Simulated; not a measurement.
All-electron atom: Th3+ in [Rn] 7p1 (not the ground configuration).

Method: Dirac Kohn-Sham, PBE, spin-unpolarised, spherical densities, point nucleus; open shells fill j = l - 1/2 first; computed with a radial shooting solver on a logarithmic mesh with Libxc functionals.

Energy parts (eV):
part                       energy
total                  -722052.09
kinetic                 875880.69
electron-nucleus      -1853406.94
Hartree                 267957.77
exchange-correlation    -12483.62

Orbitals (lengths in bohr, moments of r in powers of bohr; <r^-3> diverges for s and p1/2; r(90%) holds 90 % of the orbital's charge):
| orbital | occ. | eigenvalue (eV) | <r^-3> | r(90%) |
|---|---|---|---|---|
| 1s1/2 | 2 | -109842.4 | - | 0.0260 |
| 2s1/2 | 2 | -20365.96 | - | 0.0923 |
| 2p1/2 | 2 | -19620.16 | - | 0.0801 |
| 2p3/2 | 4 | -16185.28 | 32620 | 0.0933 |
| 3s1/2 | 2 | -5122.080 | - | 0.224 |
| 3p1/2 | 2 | -4784.471 | - | 0.216 |
| 3p3/2 | 4 | -3997.698 | 8013 | 0.241 |
| 3d3/2 | 4 | -3460.852 | 1422 | 0.216 |
| 3d5/2 | 6 | -3299.510 | 1108 | 0.223 |
| 4s1/2 | 2 | -1306.583 | - | 0.475 |
| 4p1/2 | 2 | -1155.743 | - | 0.479 |
| 4p3/2 | 4 | -952.9711 | 2086 | 0.529 |
| 4d3/2 | 4 | -712.0609 | 345.1 | 0.540 |
| 4d5/2 | 6 | -674.5799 | 261.9 | 0.556 |
| 4f5/2 | 6 | -358.6275 | 63.48 | 0.572 |
| 4f7/2 | 8 | -349.0720 | 59.57 | 0.580 |
| 5s1/2 | 2 | -307.2901 | - | 0.986 |
| 5p1/2 | 2 | -249.9434 | - | 1.04 |
| 5p3/2 | 4 | -203.4733 | 476.3 | 1.15 |
| 5d3/2 | 4 | -119.7480 | 64.11 | 1.33 |
| 5d5/2 | 6 | -112.9037 | 48.06 | 1.37 |
| 6s1/2 | 2 | -70.4416 | - | 2.15 |
| 6p1/2 | 2 | -53.6209 | - | 2.40 |
| 6p3/2 | 4 | -45.3136 | 84.02 | 2.68 |
| 6d3/2 | 0 | -25.0527 | 7.959 | 3.63 |
| 6d5/2 | 0 | -24.2068 | 5.970 | 3.74 |
| 7s1/2 | 0 | -23.1822 | - | 4.64 |
| 7p1/2 | 1 | -18.6635 | - | 5.29 |
| 7p3/2 | 0 | -16.9541 | 17.94 | 5.74 |

The highest occupied level is 7p1/2 at -18.664 eV. The configuration is held as typed, so some empty levels lie below it. The density falls to 0.001 e/bohr^3 at r = 4.55 bohr. Summed over all electrons, <r^2> = 63.49 bohr^2, which gives a Langevin (diamagnetic) susceptibility term of -50.3 x 10^-6 cm^3/mol.

Cost: the run behind this took 0.22 s on one thread (processor not recorded).
